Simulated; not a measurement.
# Ligand exchange: C3H9BO + C2H8OSi → C2H7BO + C3H10OSi

Species: C3H9BO `CCB(C)O`, singlet; C2H8OSi `CCO[SiH3]`, singlet; C2H7BO `CCBO`, singlet; C3H10OSi `CC(C)O[SiH3]`, singlet. The partners trade CH3 for H: B–CH3 and C–H bonds give way to B–H and C–CH3.

Shapes, held fixed at every level: PBE0-D4/def2-TZVP. Flexible molecules stand in one conformer, not always the lowest. Programs: an electronic-structure code. The zero-point and thermal change to 298 K, harmonic and unscaled (PBE0-D4/def2-TZVP), is -1.6 kJ/mol.

(1) Estimate ΔH(298 K) of this reaction.

Results:

(1) The highest level, CCSD(T)/CBS estimate, gives ΔH(298 K) = +36.4 kJ/mol; the levels span +30.5 to +41.4. The column of differences is taken from that level and isn't an error. No measured value is set beside it here. The CBS estimate extrapolates MP2 from def2-TZVPP and def2-QZVPP and adds CCSD(T) − MP2 in the triple-zeta set, cores frozen. Core time is wall time times threads, on shared x86 and Arm servers, and rough.

```tsv
level	kind	ΔH(298 K) (kJ/mol)	less CCSD(T)/CBS estimate	core time (sum over the molecules)
HF/def2-TZVPP	Hartree–Fock	+35.8	-0.6	–
PBE-D4/def2-TZVPP	GGA	+40.5	+4.1	55 s
B3LYP-D4/def2-TZVPP	global hybrid	+38.2	+1.8	98 s
r2SCAN0-D4/def2-TZVPP	global hybrid	+41.4	+5.0	97 s
wB97X-V/def2-TZVPP	range-separated hybrid	+36.9	+0.5	2.6 min
CCSD(T)/def2-SVP	coupled cluster or CI	+30.5	-5.9	2 min
CCSD/def2-SVP	coupled cluster or CI	+31.6	-4.8	–
CCSD(T)/CBS estimate	coupled cluster or CI	+36.4	0.0	89 min
```

Cost: 28 of the runs behind this (inputs of 11 to 15 atoms) took 2.3 s to 17 min of wall time each (median 8 s), on 2 to 4 threads of Arm Neoverse V1 or Arm Neoverse V2 (where recorded). Of these: PBE-D4/def2-TZVPP single point (4 runs), 2.3 to 6.5 s each; PBE0-D4/def2-TZVP vibrational analysis (4 runs), 2 to 4.1 min each. The times give a sense of scale, and aren't a controlled comparison. Some hosts were shared with other jobs. The program was a development build.
